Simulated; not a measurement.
Nd2+, 58 electrons, occupied as [Xe] 4f3.5 6p0.5 (fractional occupations, a model configuration). All-electron calculation, scalar-relativistic Kohn-Sham, OLYP, spin-polarised, spherical densities, finite nucleus; open shells are filled with parallel spins first (spin-orbit coupling, left out, can overturn this in heavy ions); Fermi nuclear charge, rms radius 4.9123 fm. Program: a radial shooting solver on a logarithmic mesh with Libxc functionals.

Normalised radial functions P(r) = r R(r), r in bohr:

r	4d down	6p up
0.00458	0.0004	0.0039
0.006257	0.0010	0.0066
0.00848	0.0023	0.0108
0.01158	0.0053	0.0177
0.0157	0.0119	0.0276
0.02145	0.0264	0.0415
0.02907	0.0558	0.0578
0.03971	0.1142	0.0730
0.05382	0.2151	0.0772
0.07353	0.3757	0.0574
0.09965	0.5716	0.0058
0.1361	0.7325	-0.0675
0.1845	0.6984	-0.1120
0.2521	0.3111	-0.0696
0.3444	-0.4018	0.0614
0.4667	-1.0805	0.1636
0.6376	-1.3230	0.1019
0.8641	-1.0290	-0.1058
1.18	-0.5265	-0.2723
1.6	-0.1798	-0.2039
2.186	-0.0350	0.1015
2.962	-0.0036	0.4300
4.047	-0.0001	0.5660
5.484	0.0000	0.4147
7.493	0.0000	0.1768
10.15	0.0000	0.0385
13.87	0.0000	0.0030

4d down: eigenvalue -133.20 eV, 1 radial node at r = 0.292 bohr, <r> = 0.704 bohr, 90 % of the charge inside 1.06 bohr. 6p up: eigenvalue -10.825 eV, 4 radial nodes at r = 0.102, 0.302, 0.749, 2.00 bohr, <r> = 4.38 bohr, 90 % of the charge inside 6.27 bohr.

Run time: the calculation behind this needed 0.33 s (wall time) on one thread (processor not recorded).
